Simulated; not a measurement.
`B[SiH2][InH2]` + `CCO` → `BOCC` + `[SiH3][InH2]`  (cleavage of the B–Si bond)

Program: an electronic-structure code. Geometries: PBE0-D4/def2-TZVP. ΔE: electronic, gas phase. CBS: MP2 limit from def2 TZ/QZ plus the TZ coupled-cluster correction, frozen cores. DFT in def2-TZVPP. Elements past krypton have def2 core potentials. For In outer-core shells are correlated without core-valence functions, which leaves a few kJ/mol of doubt a bond. One conformer a species, not always the lowest.

`B[SiH2][InH2]`:

```xyz
9

B     0.113    1.143   -0.698
Si    0.973   -0.518   -0.939
In   -0.797   -0.337    1.140
H    -0.927    1.366   -1.250
H     0.606    1.976    0.009
H     2.218   -0.935   -0.242
H     0.417   -1.655   -1.719
H    -1.844    0.854    1.806
H    -0.759   -1.893    1.892
```

`CCO`:

Z-matrix (Å, degrees):
```
C
C 1 1.513
H 1 1.092 2 110.6
H 1 1.093 2 110.8 3 120.4
H 1 1.095 2 111.1 3 -120.1
O 2 1.413 1 112.9 3 56.8
H 2 1.099 1 110.2 3 -178.8
H 2 1.093 1 110.3 3 -60.9
H 6 0.961 2 108.2 1 58.8
```

`BOCC`:

Cartesian coordinates in Å:
```
B -0.619 1.155 1.469
O -0.270 -0.059 1.026
C 0.644 -0.241 -0.047
C -0.051 -0.887 -1.220
H -1.405 1.200 2.370
H -0.149 2.143 0.965
H 1.078 0.725 -0.327
H 1.448 -0.883 0.324
H -0.504 -1.835 -0.925
H -0.837 -0.237 -1.612
H 0.665 -1.081 -2.022
```

`[SiH3][InH2]`:

Z-matrix (Å, degrees):
```
Si
In 1 2.575
H 1 1.491 2 110.1
H 1 1.488 2 113.2 3 -120.7
H 1 1.491 2 110.5 3 118.3
H 2 1.730 1 119.9 3 -61.8
H 2 1.729 1 122.1 3 118.0
```

CCSD(T)/CBS gives -1.49 eV.

Question: Another level gave -1.39 eV. Which?
A. r2SCAN0/def2-TZVPP
B. PBE0-D4/def2-TZVPP
C. LC-ωPBE/def2-TZVPP
D. revPBE-D4/def2-TZVPP

Answer: B. PBE0-D4 -1.39, LC-ωPBE -1.59, revPBE-D4 -1.31, r2SCAN0 -1.49 eV.

Largest T1 diagnostic among the species: 0.015.

At CCSD(T), def2-SVP lies −0.31 eV from the extrapolated value and def2-TZVPP −0.05 eV. From BLYP to BHLYP (50 % exact exchange), in def2-TZVPP and without D4, ΔE moves by −0.22 eV.

CCSD(T)/CBS has its own doubt, a few kJ/mol and more with outer-core shells, so smaller differences from it don't rank the levels.

Wall times of runs on species here (7 to 11 atoms): revPBE-D4/def2-TZVPP single point (4 runs), 1.1 to 2.4 s each; LC-wPBE/def2-TZVPP single point (3 runs), 1.5 to 3 s each; PBE0-D4/def2-TZVPP single point (4 runs), 1.1 to 3.2 s each; CCSD(T)/def2-SVP single point (4 runs), 1.1 to 3 s each; CCSD(T)/def2-TZVPP single point (4 runs), 17 to 72 s each; PBE0-D4/def2-TZVP vibrational analysis (4 runs), 37 s to 2 min each. They ran on 2 to 4 threads of Arm Neoverse V1 or Arm Neoverse V2 (where recorded). Some hosts were shared with other jobs. The program was a development build.
